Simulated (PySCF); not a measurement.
# Polarisability and C₆ of Cm⁵⁵⁺ (curium, charge +55)

[Kr] 4d5, high-spin 6S determinant. Computed with PySCF 2.14 in an uncontracted even-tempered set (18 s from 7.7 bohr⁻², ratio 2.5; 14 p from 10 bohr⁻², ratio 2.5; 8 d from 10 bohr⁻², ratio 2.5; 4 f from 45 bohr⁻², ratio 2.7; 3 g from 67 bohr⁻², ratio 2.7), with the spin-free X2C one-electron Hamiltonian (Gaussian nucleus). Coupled (time-dependent) response in atomic units; α is the mean over directions.

| method | mean α (bohr³) | C₆ (like pair) | S(−4) |
| --- | --- | --- | --- |
| UHF | 0.009613 | 0.001661 | 2.816e-05 |

S(−4) is the Cauchy moment in α(ω) = α(0) + S(−4) ω² + …

α(iu) at UHF:

```
u (hartree)  α(iu) (bohr³)
          0       0.009612
       2.00       0.009502
       4.00       0.009189
       8.00       0.008169
       12.0       0.007000
       16.0       0.005947
       20.0       0.005084
       30.0       0.003625
       40.0       0.002777
       60.0       0.001871
        100       0.001110
```

A single London oscillator, α(iu) = α/(1 + u²/ω²), gives C₆ = (3/4) ω α². Matching the computed C₆ needs ω = 4 × 0.001661 / (3 × 0.009613²) = 24.0 hartree.

For an ion, C₆ is the dispersion term alone; charge-induced terms of lower order in 1/R come first.

Spin-orbit coupling, which splits the p, d and f shells strongly at this Z, is absent. Spin-orbit coupling is strong in this species (close to jj coupling), so the high-spin LS determinant is a model state, not a physical level.
